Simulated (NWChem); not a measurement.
Molecule: CH4N2OSi; SMILES N[Si@H]1N=CO1

```xyz
9

N     -0.0258     1.8817    -0.4421
Si    -0.0155     0.4298     0.4231
N     -1.1509    -0.8524    -0.0373
C     -0.0822    -1.5276    -0.2690
O      1.0851    -0.8626    -0.0912
H      0.3361     2.7497    -0.0687
H     -0.2617     1.9388    -1.4254
H      0.2033     0.7363     1.8550
H     -0.0116    -2.5815    -0.5845
```
Atoms are numbered in this order, from 1.

Program: NWChem. Structure relaxed at the PBE0/def2-SVP level.

For level TPSS/cc-pVTZ:

```
Quantity                     Result
---------------------------  ------
highest occupied level (eV)   -6.09
```

### Question
Estimate the same quantities for level TPSS/cc-pVDZ.

### Answer
| Property | Value |
|---|---|
| highest occupied level (eV) | -5.79 |
